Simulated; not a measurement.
All-electron atom: the ruthenium ion Ru+ in [Ar] 3d10 4p6 4d9 (not the ground configuration). Calculated with a radial shooting solver on a logarithmic mesh with Libxc functionals: scalar-relativistic Kohn-Sham, LDA (Slater exchange, Perdew-Zunger correlation), spin-polarised, spherical densities, finite nucleus; open shells are filled with parallel spins first (spin-orbit coupling, left out, can overturn this in heavy ions); Fermi nuclear charge, rms radius 4.4809 fm.

Unscreened Slater integrals over Kohn-Sham orbitals (hartree). They are taken over the spin-up orbitals. Empty in this configuration: 4s.

| integral | value |
|---|---|
| F0(4d,4d) | 0.59014 |
| F2(4d,4d) | 0.28968 |
| F4(4d,4d) | 0.18779 |
| F0(4d,4p) | 0.67700 |
| F2(4d,4p) | 0.32580 |
| G1(4d,4p) | 0.40564 |
| G3(4d,4p) | 0.24647 |
| F0(4d,3d) | 0.81096 |
| F2(4d,3d) | 0.14764 |
| F4(4d,3d) | 0.063926 |
| G0(4d,3d) | 0.046814 |
| G2(4d,3d) | 0.053328 |
| G4(4d,3d) | 0.040319 |
| F0(4d,4s) | 0.69862 |
| G2(4d,4s) | 0.29247 |
| F0(4p,4p) | 0.81137 |
| F2(4p,4p) | 0.42452 |
| F0(4p,3d) | 1.0535 |
| F2(4p,3d) | 0.24811 |
| G1(4p,3d) | 0.079543 |
| G3(4p,3d) | 0.077240 |
| F0(4p,4s) | 0.84870 |
| G1(4p,4s) | 0.57440 |
| F0(3d,3d) | 2.3699 |
| F2(3d,3d) | 1.1724 |
| F4(3d,3d) | 0.74597 |
| F0(3d,4s) | 1.1385 |
| G2(3d,4s) | 0.094177 |
| F0(4s,4s) | 0.89227 |

Derived for the open shells (J is the average intra-shell exchange parameter used in DFT+U). 4d: Racah B = F2/49 - 5 F4/441 = 0.003783 hartree, C = 35 F4/441 = 0.01490 hartree, C/B = 3.94, F4/F2 = 0.648, J = (F2 + F4)/14 = 0.03411 hartree.

Timing: the run behind this took 0.2 s on one thread (processor not recorded).
